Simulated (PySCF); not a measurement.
Here is a job for PySCF.
```python
from pyscf import gto, scf

mol = gto.M(
    atom='''
N    -0.12586004    0.16521066   -0.03650494
H    -0.82952522   -0.52553069   -0.15317912
H     0.88000148   -0.54483517    0.07152193
''',
    basis='cc-pvdz',
    charge=-1,
    verbose=4,
)

mf = scf.RHF(mol)
mf.kernel()
g = mf.nuc_grad_method()
grad = g.kernel()
```

### Question
Give the Mulliken (on the basis functions themselves) charges in atom order at the level HF/cc-pVDZ, gradient in PySCF.

### Answer
N1 -0.78, H2 -0.04, H3 -0.18

### Question
What number of basis functions does HF/cc-pVDZ, gradient give?

### Answer
24

### Question
Give the nuclear repulsion energy at the level HF/cc-pVDZ, gradient.

### Answer
7.0346 Eh

### Question
Predict the total energy from HF/cc-pVDZ, gradient.

### Answer
-55.4618 Eh

### Question
What HOMO energy does HF/cc-pVDZ, gradient give?

### Answer
-0.26 eV

### Question
Estimate the HOMO-LUMO gap that HF/cc-pVDZ, gradient returns for this input.

### Answer
12.76 eV
